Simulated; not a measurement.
`[CH3][SbH][S][AlH2]` + `[SiH3][CH2][SnH3]` → `[AlH2][SiH2][CH2][SnH3]` + `[CH3][SbH][SH]`  (formal exchange of groups at the Al–S bond)

Calculated with an electronic-structure code (gas phase, PBE0-D4/def2-TZVP geometries, no zero-point term in ΔE). CBS: MP2 limit from def2 TZ/QZ plus the TZ coupled-cluster correction, frozen cores. DFT in def2-TZVPP. B3LYP here is the variant with VWN-RPA as its local correlation; programs differ in this. Elements past krypton have def2 core potentials. For Sb, Sn outer-core shells are correlated without core-valence functions, which leaves a few kJ/mol of doubt a bond. One conformer a species, not always the lowest. Close contacts that the SMILES don't draw, and that count in the energies: H···Al 1.96 Å in `[AlH2][SiH2][CH2][SnH3]`.

`[CH3][SbH][S][AlH2]`:

Z-matrix (Å, degrees):
```
C
Sb 1 2.155
H 1 1.090 2 108.7
H 1 1.091 2 109.1 3 119.1
H 1 1.088 2 109.9 3 -120.3
S 2 2.441 1 95.4 3 78.2
H 2 1.715 1 93.0 3 170.7
Al 6 2.171 2 99.9 1 -116.3
H 8 1.584 6 119.5 2 1.3
H 8 1.581 6 117.1 2 -179.5
```

`[SiH3][CH2][SnH3]`:

```xyz
11

Si    0.170   -1.286    1.059
C    -0.773    0.144    0.326
Sn    0.288    1.178   -1.231
H    -0.603   -1.972    2.132
H     1.453   -0.809    1.643
H     0.487   -2.286    0.003
H    -1.718   -0.204   -0.098
H    -1.010    0.878    1.101
H     0.623    0.095   -2.508
H    -0.669    2.467   -1.816
H     1.753    1.795   -0.610
```

`[AlH2][SiH2][CH2][SnH3]`:

Cartesian coordinates in Å:
```
Al 0.105 -1.544 -1.313
Si -0.606 -1.089 1.001
C -0.797 0.803 0.934
Sn 0.828 1.488 -0.262
H -0.907 -0.983 -2.415
H 1.276 -2.536 -1.732
H -1.857 -1.711 1.527
H 0.460 -1.362 2.015
H -0.785 1.293 1.909
H -1.715 1.082 0.411
H 2.281 1.763 0.583
H 1.211 0.070 -1.269
H 0.507 2.725 -1.388
```

`[CH3][SbH][SH]`:

```xyz
8

C     0.617    0.874    0.447
Sb   -1.159    0.422   -0.687
S    -0.357   -1.627   -1.716
H     1.399    1.187   -0.245
H     0.950    0.001    1.006
H     0.398    1.690    1.138
H    -1.926   -0.349    0.639
H     0.078   -2.198   -0.581
```

**Question.** Is it downhill or uphill in electronic energy at CCSD(T)/CBS, and by how much? (Best estimate.)

**Answer.** The calculation gave: Uphill: ΔE = +111.7 kJ/mol.

**Question.** What do these levels give: B3LYP-D4, ωB97X-V, B2PLYP, PBE, r2SCAN, PBE0, HF/def2-TZVPP, SCS-MP2/def2-TZVPP, MP2/def2-QZVPP, SCS-MP2/def2-QZVPP, HF/CBS(def2), MP2/CBS(def2)? (Best estimate.)

**Answer.** The program gave: B3LYP-D4 112.7, ωB97X-V 109.4, B2PLYP 119.8, PBE 94.8, r2SCAN 107.3, PBE0 100.4, HF/def2-TZVPP 138.8, SCS-MP2/def2-TZVPP 124.0, MP2/def2-QZVPP 123.4, SCS-MP2/def2-QZVPP 124.5, HF/CBS(def2) 138.7, MP2/CBS(def2) 123.5 kJ/mol.

Largest T1 diagnostic among the species: 0.013.

The D4 term adds −4.0 kJ/mol with B3LYP and −2.2 kJ/mol with PBE0; it sums over pairs of atoms, weighted by their polarisabilities, and B3LYP, whose exchange is more repulsive, gets the larger term. In def2-TZVPP, CCSD(T) changes the Hartree–Fock value by −27.2 kJ/mol (the triples alone add −2.7 kJ/mol) and MP2 changes it by −15.4 kJ/mol.

Wall times of runs on species here (8 to 13 atoms): PBE0-D4/def2-TZVPP single point (4 runs), 2.5 to 3.5 s each; B3LYP-D4/def2-TZVPP single point (4 runs), 3.9 to 6 s each; wB97X-V/def2-TZVPP single point (4 runs), 7 to 11 s each; PBE0-D4/def2-TZVP relaxation (4 runs), 14 to 88 s each; PBE0-D4/def2-TZVP vibrational analysis (3 runs), 1.8 to 2.7 min each; CCSD(T)/def2-TZVPP single point (4 runs), 99 s to 2.9 min each. They ran on 2 to 4 threads of Arm Neoverse V1 or Intel Xeon at 2.6 GHz. The hosts were shared, so the times are rough. The program was a development build.
